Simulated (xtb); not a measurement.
CuI, triplet, from a rough starting geometry (GFN-xTB shapes and energies of metal compounds can be far from the true ones) (the triplet is an excited state: the ground state of CuI is a closed-shell singlet).

Input for xtb:
```
$ xtb mol.xyz --gfn 2 --uhf 2 --opt vtight --json

# file mol.xyz
2

Cu    -0.78967234    -0.53674984    -0.66770595
I      0.86803908     0.58435825     0.72387201
```

**Question.** What dipole moment does xtb with GFN2-xTB give?

**Answer.** 1.81 D

**Question.** What total energy at the end of the optimisation does GFN2-xTB give?

**Answer.** -7.575488 Ha
